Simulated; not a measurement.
Computed with an electronic-structure code on PBE0-D4/def2-TZVP structures; ΔE is electronic, products minus reactants. CBS: MP2 limit from def2 TZ/QZ plus the TZ coupled-cluster correction, frozen cores. DFT in def2-TZVPP. For Br, Ga outer-core shells are correlated without core-valence functions, which leaves a few kJ/mol of doubt a bond. Scalar relativity is left out up to krypton. Each species was taken in one conformer, which may not be the lowest.

Reaction (substitution at a C–O bond): `CO[SiH](O)S` + `[OH][Ga]([SH])[Br]` → `C[O][Ga]([SH])[Br]` + `O[SiH](O)S`

`CO[SiH](O)S`:

Cartesian coordinates in Å:
```
C 1.696 -0.197 0.358
O 0.498 -0.611 -0.264
Si -0.797 0.360 -0.496
O -1.909 -0.569 -1.247
S -1.606 1.146 1.304
H 2.181 0.606 -0.208
H 1.510 0.155 1.377
H 2.371 -1.052 0.396
H -0.413 1.558 -1.280
H -1.565 -1.334 -1.713
H -1.966 -0.062 1.771
```

`[OH][Ga]([SH])[Br]`:

Z-matrix (Å, degrees):
```
Ga
S 1 2.188
Br 1 2.265 2 119.1
O 1 1.774 2 125.0 3 179.9
H 2 1.344 1 93.7 3 180.0
H 4 0.960 1 114.4 2 0.0
```

`C[O][Ga]([SH])[Br]`:

```xyz
9

C    -0.779    1.395   -0.173
O    -0.675   -0.004   -0.031
Ga    0.851   -0.883    0.124
S     0.801   -3.048    0.341
Br    2.813    0.273    0.093
H    -1.302    1.627   -1.106
H    -1.360    1.803    0.660
H     0.194    1.898   -0.191
H    -0.543   -3.061    0.284
```

`O[SiH](O)S`:

Cartesian coordinates in Å:
```
O -0.806 -0.153 1.224
Si -0.379 0.210 -0.319
O -0.411 -1.196 -1.140
S 1.497 1.234 -0.335
H -0.575 0.493 1.894
H -1.303 1.133 -1.006
H -0.169 -1.993 -0.665
H 2.145 0.272 0.347
```

| species | PBE energy (Eh) |
| --- | --- |
| `CO[SiH](O)S` | -879.53327 |
| `[OH][Ga]([SH])[Br]` | -4972.87895 |
| `C[O][Ga]([SH])[Br]` | -5012.13122 |
| `O[SiH](O)S` | -840.28247 |

(1) Work out ΔE.

Largest T1 diagnostic among the species: 0.012.

Answers

(1) ΔE = (-5012.13122) + (-840.28247) − (-879.53327) − (-4972.87895) = -0.00147 Eh = -3.9 kJ/mol. CCSD(T)/CBS gives -2.3 kJ/mol.

Wall times of runs on species here (6 to 11 atoms): PBE0-D4/def2-TZVPP single point (4 runs), 2.9 to 7.5 s each on 2 to 4 threads; PBE0-D4/def2-TZVP vibrational analysis (3 runs), 92 s to 1.8 min each on 2 to 4 threads, plus one NVIDIA H100 GPU for one of the runs. They ran on various AMD EPYC, Arm Neoverse and Intel Xeon processors. The hosts and some GPUs were shared, and the program was a development build.
